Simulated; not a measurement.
Reaction (formal exchange of groups at the Se–C bond): `C=C([SeH])CN` + `C[BH][AlH2]` → `[AlH2][BH]C[SeH]` + `C=CCN`

Computed with an electronic-structure code on PBE0-D4/def2-TZVP structures; ΔE is electronic, products minus reactants. CCSD(T)/CBS is the MP2 limit (def2-TZVPP, def2-QZVPP) plus CCSD(T) − MP2 in def2-TZVPP, frozen cores. DFT in def2-TZVPP. B3LYP here is the variant with VWN-RPA as its local correlation; programs differ in this. For Se outer-core shells are correlated without core-valence functions, which leaves a few kJ/mol of doubt a bond. Scalar relativity is left out up to krypton. Each species was taken in one conformer, which may not be the lowest. Close contacts that the SMILES don't draw, and that count in the energies: Se···Al 2.75 Å in `[AlH2][BH]C[SeH]`.

```
             level  ΔE (kJ/mol)
          B3LYP-D4          5.7
             B3LYP          5.6
CCSD(T)/def2-TZVPP         -1.6
SCS-MP2/def2-QZVPP          1.4
```

Question: What does CCSD(T)/CBS give? (Estimate.)

Answer: The calculation gave: -3.2 kJ/mol. The listed levels differ from it by 8.9, 8.8, 1.6, 4.6 kJ/mol.

Largest T1 diagnostic among the species: 0.011.

CCSD(T)/CBS has its own doubt, a few kJ/mol and more with outer-core shells, so smaller differences from it don't rank the levels.

Wall times of runs on species here (9 to 12 atoms): PBE0-D4/def2-TZVPP single point (4 runs), 1 to 4.7 s each; CCSD(T)/def2-TZVPP single point (4 runs), 9.5 s to 7.2 min each. They ran on 2 to 4 threads of various AMD EPYC and Arm Neoverse processors (where recorded). Some hosts were shared with other jobs. The program was a development build.
